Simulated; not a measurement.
Consider the cleavage of the Ge–Si bond: `[SiH3][SiH2][GeH2][SiH3]` + `C#CO` → `C#C[O][GeH2][SiH3]` + `[SiH3][SiH3]`.

Calculated with an electronic-structure code (gas phase, PBE0-D4/def2-TZVP geometries, no zero-point term in ΔE). CBS: MP2 limit from def2 TZ/QZ plus the TZ coupled-cluster correction, frozen cores. This one scheme is used for every species. Functionals use def2-TZVPP. B3LYP here is the variant with VWN-RPA as its local correlation; programs differ in this. For Ge outer-core shells are correlated without core-valence functions, which leaves a few kJ/mol of doubt a bond. Scalar relativity is left out up to krypton. Each species was taken in one conformer, which may not be the lowest.

`[SiH3][SiH2][GeH2][SiH3]`:

```xyz
14

Si    0.821    1.779    1.375
Si    1.335    0.716   -0.642
Ge   -0.587   -0.438   -1.444
Si   -1.361   -1.988    0.187
H     0.427    0.762    2.387
H     1.981    2.550    1.898
H    -0.321    2.711    1.174
H     1.795    1.715   -1.646
H     2.434   -0.266   -0.424
H    -0.262   -1.175   -2.758
H    -1.700    0.585   -1.744
H    -0.272   -2.939    0.534
H    -2.530   -2.758   -0.316
H    -1.762   -1.255    1.417
```

`C#CO`:

```xyz
5

C    -0.463   -0.821    0.592
C     0.121   -0.051   -0.116
O     0.793    0.726   -0.915
H    -0.984   -1.499    1.222
H     0.534    1.645   -0.782
```

`C#C[O][GeH2][SiH3]`:

```xyz
11

C     1.016    2.240    0.477
C     0.189    1.811   -0.284
O    -0.692    1.345   -1.092
Ge   -1.065   -0.457   -0.979
Si    0.349   -1.368    0.711
H     1.741    2.656    1.132
H    -2.572   -0.498   -0.677
H    -0.810   -0.967   -2.406
H     1.772   -1.188    0.340
H     0.042   -0.754    2.023
H     0.029   -2.821    0.756
```

`[SiH3][SiH3]`:

```xyz
8

Si   -1.074   -0.135   -0.442
Si    1.074    0.135    0.442
H    -1.020   -0.164   -1.928
H    -1.673   -1.409    0.038
H    -1.950    0.992   -0.020
H     1.675    1.407   -0.041
H     1.949   -0.993    0.023
H     1.019    0.168    1.928
```

```
             level  ΔE (kJ/mol)  difference from CCSD(T)/CBS
       LDA (SPW92)          2.4                         10.0
            B97M-V        -15.2                         -7.6
          B3LYP-D4        -14.2                         -6.6
        r2SCANh-D4         -7.4                          0.2
           ωB97M-V        -12.3                         -4.7
          PBE-QIDH         -6.4                          1.2
              PBE0         -0.4                          7.2
             B3LYP        -17.0                         -9.4
           r2SCAN0         -6.8                          0.8
             BHLYP        -20.8                        -13.2
         CAM-B3LYP        -20.7                        -13.1
RPA@PBE/def2-TZVPP        -17.5                         -9.9
     CCSD/def2-SVP        -11.2                         -3.6
  CCSD(T)/def2-SVP        -11.4                         -3.8
   CCSD/def2-TZVPP        -12.7                         -5.1
    MP2/def2-QZVPP        -12.8                         -5.2
       CCSD(T)/CBS         -7.6                            0
```

Largest T1 diagnostic among the species: 0.013.

In def2-TZVPP, CCSD(T) changes the Hartree–Fock value by +19.6 kJ/mol (the triples alone add +0.8 kJ/mol) and MP2 changes it by +16.8 kJ/mol. Leaving LDA and LC-ωPBE aside and taking each functional with its dispersion term where it has one, the values, not all of them listed here, spread over 20.1 kJ/mol, from CAM-B3LYP-D4 to HSE06-D4. LDA lies +3.1 kJ/mol from PBE without D4. At CCSD(T), def2-SVP lies −3.7 kJ/mol from the extrapolated value and def2-TZVPP −4.3 kJ/mol.

CCSD(T)/CBS has its own doubt, a few kJ/mol and more with outer-core shells, so smaller differences from it don't rank the levels.

Wall times of runs on species here (5 to 14 atoms): HSE06-D4/def2-TZVPP single point, 1.6 s on 2 threads; CAM-B3LYP-D4/def2-TZVPP single point (4 runs), 0.55 to 7 s each on 2 to 4 threads; r2SCANh-D4/def2-TZVPP single point (4 runs), 1 to 10 s each on 2 to 4 threads; wB97M-V/def2-TZVPP single point (4 runs), 1.7 to 22 s each on 2 to 4 threads; CCSD(T)/def2-QZVPP single point, 33 s on 4 threads; CCSD(T)/def2-TZVPP single point (4 runs), 2.7 s to 16 min each on 2 to 4 threads. They ran on Arm Neoverse V1 or Arm Neoverse V2 (where recorded). Some hosts were shared, and the program was a development build.
